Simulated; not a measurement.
One change: `[F][Hf]1234([F])([Cl])[C@H]5[C@@H]1[C@@H]2[C@@H]3[C@H]54` becomes `[F][Ti]1234([F])([Cl])[C@H]5[C@@H]1[C@@H]2[C@@H]3[C@H]54`.

PBE0-D4/def2-TZVP geometries, multiplicity 1.

Elements past krypton have def2 core potentials. Scalar relativity is left out up to krypton.

```tsv
property	`[F][Hf]1234([F])([Cl])[C@H]5[C@@H]1[C@@H]2[C@@H]3[C@H]54`
HOMO–LUMO gap (B3LYP/def2-TZVPP) / eV	6.42
HOMO–LUMO gap (ωB97M-V/def2-TZVPP) / eV	11.04
LUMO energy (ωB97M-V/def2-TZVPP) / eV	1.03
LUMO energy (PBE0/def2-TZVPP) / eV	-1.03
HOMO–LUMO gap (PBE0/def2-TZVPP) / eV	6.90
HOMO energy (PBE0/def2-TZVPP) / eV	-7.93
```

(1) Give the same properties after the change, and the shifts. (An estimate is asked.)

Results:

(1) The program gave:
| property | `[F][Ti]1234([F])([Cl])[C@H]5[C@@H]1[C@@H]2[C@@H]3[C@H]54` | shift |
| --- | --- | --- |
| HOMO–LUMO gap (B3LYP/def2-TZVPP) / eV | 4.96 | -1.46 |
| HOMO–LUMO gap (ωB97M-V/def2-TZVPP) / eV | 9.74 | -1.30 |
| LUMO energy (ωB97M-V/def2-TZVPP) / eV | -0.27 | -1.30 |
| LUMO energy (PBE0/def2-TZVPP) / eV | -2.45 | -1.42 |
| HOMO–LUMO gap (PBE0/def2-TZVPP) / eV | 5.48 | -1.42 |
| HOMO energy (PBE0/def2-TZVPP) / eV | -7.93 | 0.00 |

B3LYP here is the variant with VWN-RPA as its local correlation; programs differ in this.

Positive LUMOs are unbound, so they and the gaps depend on the basis.

Wall times of runs on species here (14 atoms): PBE0-D4/def2-TZVPP single point (2 runs), 4.3 to 4.8 s each; PBE0-D4/def2-TZVP vibrational analysis (2 runs), 2.2 to 4.8 min each. They ran on one NVIDIA H100 GPU, with 2 threads of AMD EPYC 7R13. The hosts and some GPUs were shared, so the times are rough. The program was a development build.
